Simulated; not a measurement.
Values are calculated unless marked as measured or tabulated.
Exchange energies: the exact (Fock) value of the Kohn-Sham orbitals and density-functional approximations, as 100 (|E| - |E exact|)/|E exact|, negative where the magnitude is too small. Species: Po4+ [Hg]; Al2+ [Ne] 3s1; Hg+ [Xe] 4f14 5d10 6s1. Level of theory: non-relativistic Kohn-Sham, exchange-only PBE, spin-polarised, spherical densities, point nucleus (a radial shooting solver on a logarithmic mesh with Libxc functionals). Every spin shell is full or empty, so the densities are truly spherical. Functionals are evaluated on that one density, not self-consistently.

functional,Po4+,Al2+,Hg+
exact (hartree),-372.001,-17.6409,-344.860
LDA,-3.75,-8.49,-3.78
B88,+0.04,+0.07,+0.08
PBE,-0.36,-0.51,-0.32
PW91,+0.02,-0.09,+0.06
WC,-0.63,-1.67,-0.60
SOGGA,-1.79,-3.69,-1.79
EV93,-0.53,+1.67,-0.49
MS2,-0.69,+0.25,-0.65

Run times: 3 timed runs behind this took 0.1 to 0.27 s of wall time each, on one thread (processor not recorded).
